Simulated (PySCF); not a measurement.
## Dipole response of Rn⁺ (radon, charge +1)

[Xe] 4f14 5d10 6s2 6p5, 2P determinant. Computed with PySCF 2.14 in aug-cc-pVQZ-PP with one added diffuse shell each of s, p, d, f, g type with ECP60MDF (8s8p6d4f3g, 117 functions), with a scalar-relativistic core potential. Coupled (time-dependent) response in atomic units; α is the mean over directions.

```
method  mean α (bohr³)         α xx, yy, zz  C₆ (like pair)  S(−4)
revPBE           22.62  21.20, 23.33, 23.33           229.0  81.26
```

S(−4) is the Cauchy moment in α(ω) = α(0) + S(−4) ω² + …

Spin-orbit coupling is absent.

α(iu) at revPBE:

```json
{"u (hartree)": "0", "α(iu) (bohr³)": "22.62"}
{"u (hartree)": "0.0500", "α(iu) (bohr³)": "22.42"}
{"u (hartree)": "0.100", "α(iu) (bohr³)": "21.84"}
{"u (hartree)": "0.200", "α(iu) (bohr³)": "19.86"}
{"u (hartree)": "0.300", "α(iu) (bohr³)": "17.37"}
{"u (hartree)": "0.500", "α(iu) (bohr³)": "12.73"}
{"u (hartree)": "0.750", "α(iu) (bohr³)": "8.730"}
{"u (hartree)": "1.00", "α(iu) (bohr³)": "6.303"}
{"u (hartree)": "1.50", "α(iu) (bohr³)": "3.789"}
{"u (hartree)": "2.00", "α(iu) (bohr³)": "2.590"}
{"u (hartree)": "3.00", "α(iu) (bohr³)": "1.476"}
{"u (hartree)": "5.00", "α(iu) (bohr³)": "0.6770"}
```

For an ion, C₆ is the dispersion term alone; charge-induced terms of lower order in 1/R come first.

The components differ because the open shell of this determinant is not spherical; for a pure term their mean is the scalar polarisability.

Energies and moments cover only the electrons outside the core potential. Spin-orbit coupling, absent here, splits the open shell strongly.
